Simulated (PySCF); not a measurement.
CaO. Atoms are numbered in the order given.

```xyz
2

Ca     0.0000     0.0000    -0.5163
O      0.0000     0.0000     1.2907
```

Geometry optimised at PBE0-D3(BJ)/def2-TZVPD.

The numbers are results of HF/def2-TZVPD in PySCF, not measurements.

Mulliken values depend strongly on the basis, most of all with diffuse functions as here. ESP charges are fitted to the potential on shells at 1.4 to 2.0 van der Waals radii. Atomic charges (e):

| atom | ESP fit | IAO | Mulliken | meta-Löwdin |
|---|---|---|---|---|
| Ca1 | 1.27 | 1.91 | 1.33 | ___ |
| O2 | -1.27 | -1.91 | -1.33 | ___ |

Task: What belongs in the gaps? (Estimate from the structure and the level; the computed values follow.)

Result: 
- Ca1, meta-Löwdin: 1.56
- O2, meta-Löwdin: -1.56
